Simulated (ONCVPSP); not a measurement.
## Po: one change to an ONCV potential, before and after

ONCVPSP 4.0.1 input, shortened (lines: element, Z, core and valence counts, functional; n l f; lmax; l rc ep ncon nbas qcut; lloc lpopt rc5 dvloc0; l nproj debl; icmod fcfact rcfact), PBE, scalar-relativistic:

```
  Po 84.00   12    3        4      upf
    1    0    2.00
    2    0    2.00
    2    1    6.00
    3    0    2.00
    3    1    6.00
    3    2   10.00
    4    0    2.00
    4    1    6.00
    4    2   10.00
    4    3   14.00
    5    0    2.00
    5    1    6.00
    5    2   10.00
    6    0    1.75
    6    1    4.25
    2
    0    1.55    0.00    4    7    3.40
    1    1.90    0.00    4    8    4.10
    2    1.90    0.00    3    8    6.70
    4    3    1.10    0.00
    0    2    1.50
    1    2    1.50
    2    3    3.40
    3    1.50    1.35
```

All-electron outer shells of the reference configuration (PBE, scalar-relativistic, ld1.x):

```json
{"shell": "5s", "level (eV)": "-172.34", "outermost node (bohr)": "0.43", "outermost maximum (bohr)": "0.76"}
{"shell": "5p", "level (eV)": "-106.62", "outermost node (bohr)": "0.47", "outermost maximum (bohr)": "0.83"}
{"shell": "5d", "level (eV)": "-33.63", "outermost node (bohr)": "0.50", "outermost maximum (bohr)": "0.99"}
{"shell": "6s", "level (eV)": "-17.16", "outermost node (bohr)": "0.96", "outermost maximum (bohr)": "1.79"}
{"shell": "6p", "level (eV)": "-5.79", "outermost node (bohr)": "1.11", "outermost maximum (bohr)": "2.30"}
```

Change: s: qcut 2.2.

Cutoffs: the cutoffs (Ha) at which the residual kinetic energy of the hardest occupied pseudo-wave falls to 1 and 0.1 mHa per electron; they do not see the model core or the augmentation charge, which bear on the density cutoff. Errors are all-electron minus pseudo energies relative to the spin-unpolarised reference configuration.

Question: Predict the effect on cutoff, ghosts and configuration errors.

Answer: The potential gets softer (46 Ha and 57 Ha → 39 Ha and 53 Ha); both files keep a bound ghost (p, s); the errors of the 4 common tests hardly move. The waves are optimised to have the least kinetic energy above qcut, so the cutoff follows it (qcut²/2 in Ha).

```tsv
quantity	base	changed
cutoff, loose	46 Ha	39 Ha
cutoff, tight	57 Ha	53 Ha
loose cutoff by channel	s 46 Ha, p 6.7 Ha, d 20 Ha	s 39 Ha, p 6.7 Ha, d 20 Ha
bound ghosts	s, p	s, p
GHOST(+) flags under 300 eV	none	none
error for 5d10 6s2 6p4, meV [ΔE -2.83 eV]	+0.2	+0.2
error for 5d10 6s2 6p3, meV [ΔE 6.38 eV]	-7.7	-7.9
error for 5d10 6s2 6p2, meV [ΔE 23.37 eV]	-24	-25
error for 5d10 6s0 6p6, meV [ΔE 20.40 eV]	-22	-21
s: phases at 1.57 bohr within 0.05 rad from the reference energy up to (Ha; the scan ends near 5)	to the end of the scan	to the end of the scan
p: phases at 1.93 bohr within 0.05 rad from the reference energy up to (Ha; the scan ends near 5)	5.0	5.0
d: phases at 1.93 bohr within 0.05 rad from the reference energy up to (Ha; the scan ends near 5)	to the end of the scan	to the end of the scan
rms error of d²Exc/dni dnj with the model core, mHa	2.36	2.34
```

 A true bound ghost makes a file unfit for plane-wave use even where its test errors are small: the radial tests pick states by their node count and pass the ghost by.

The phases are scanned on a grid, which can step over a narrow ghost, so a range of agreement may be shorter than given.

Two timed runs behind this took 5.6 s of wall time each, on one thread (processor not recorded).
